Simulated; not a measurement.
Fractional charge and spin in the 6s shell of radon: the spin-up occupation runs from 0 to 1 and the spin-down occupation from 0 to 1; the fullest corner is Rn, [Xe] 4f14 5d10 6p6 6s(up 1, down 1). All-electron calculation, scalar-relativistic Kohn-Sham, PBE, spin-polarised, spherical densities, finite nucleus; Fermi nuclear charge, rms radius of each element as measured or else 0.836 A^(1/3) + 0.57 fm. Program: a radial shooting solver on a logarithmic mesh with Libxc functionals. Energy (eV) above the fullest corner. The planes named below are the two flat planes that join the four corners, with an edge along up + down = one added electron.

down \ up,0,0.25,0.5,0.75,1
0,63.703,53.425,43.804,34.830,26.494
0.25,53.425,43.854,34.929,26.640,18.975
0.5,43.804,34.929,26.689,19.071,12.062
0.75,34.830,26.640,19.071,12.109,5.742
1,26.494,18.975,12.062,5.742,0.000

Corners above the fullest one (they belong to Rn+ and the next ion): (up 1, down 0) 26.494 eV, (up 0, down 1) 26.494 eV, (up 0, down 0) 63.703 eV. With half an added electron in each spin the energy lies 0.195 eV from the planes, and with half an added electron in spin up alone -1.295 eV. The planes are only a guide here: the flat-plane condition holds for ground states with one frontier orbital, while this shell lies below other occupied shells, so the corners above the fullest one are inner-hole states and not the ground states of those ions.

Cost: 15 timed runs behind this took 0.36 to 5.4 s of wall time each (median 0.38 s), on one thread (processor not recorded).
